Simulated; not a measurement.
Results of a calculation; reference values are marked as such.
All-electron atom: Ar in [Ne] 3s2 3p5.5 3d0.5 (fractional occupations, a model configuration).

Level of theory: scalar-relativistic Kohn-Sham, LDA (Slater exchange, Perdew-Wang correlation), spin-polarised, spherical densities, finite nucleus; open shells are filled with parallel spins first; Fermi nuclear charge, rms radius 3.4274 fm (a radial shooting solver on a logarithmic mesh with Libxc functionals).

Energy parts (eV):
part                      energy
total                 -14356.189
kinetic                14421.016
electron-nucleus      -34206.773
Hartree                 6223.367
exchange-correlation    -793.799

Orbitals (lengths in bohr, moments of r in powers of bohr; r(max) is where P^2 peaks):
| orbital | occ. | eigenvalue (eV) | <r^2> | <1/r> | r(max) |
|---|---|---|---|---|---|
| 1s up | 1 | -3116.055 | 0.009937 | 17.65 | 0.05621 |
| 1s down | 1 | -3115.944 | 0.009936 | 17.65 | 0.05620 |
| 2s up | 1 | -301.5632 | 0.2051 | 3.541 | 0.3395 |
| 2s down | 1 | -301.4464 | 0.2050 | 3.541 | 0.3395 |
| 2p up | 3 | -235.5026 | 0.1771 | 3.450 | 0.2806 |
| 2p down | 3 | -235.3579 | 0.1770 | 3.450 | 0.2806 |
| 3s up | 1 | -29.3916 | 2.238 | 1.005 | 1.168 |
| 3s down | 1 | -28.9046 | 2.249 | 1.003 | 1.168 |
| 3p up | 3 | -15.2190 | 3.065 | 0.8583 | 1.272 |
| 3p down | 2.5 | -14.7760 | 3.103 | 0.8545 | 1.274 |
| 3d up | 0.5 | -0.4666 | 244.3 | 0.08158 | 13.70 |
| 3d down | 0 | -0.3694 | 276.4 | 0.07634 | 14.48 |

The highest occupied level is 3d up at -0.467 eV. Summed over all electrons, <r^2> = 145.1 bohr^2, which gives a Langevin (diamagnetic) susceptibility term of -115 x 10^-6 cm^3/mol. Spin moment in Bohr magnetons: 1.

Timing: the run behind this took 0.17 s on one thread (processor not recorded).
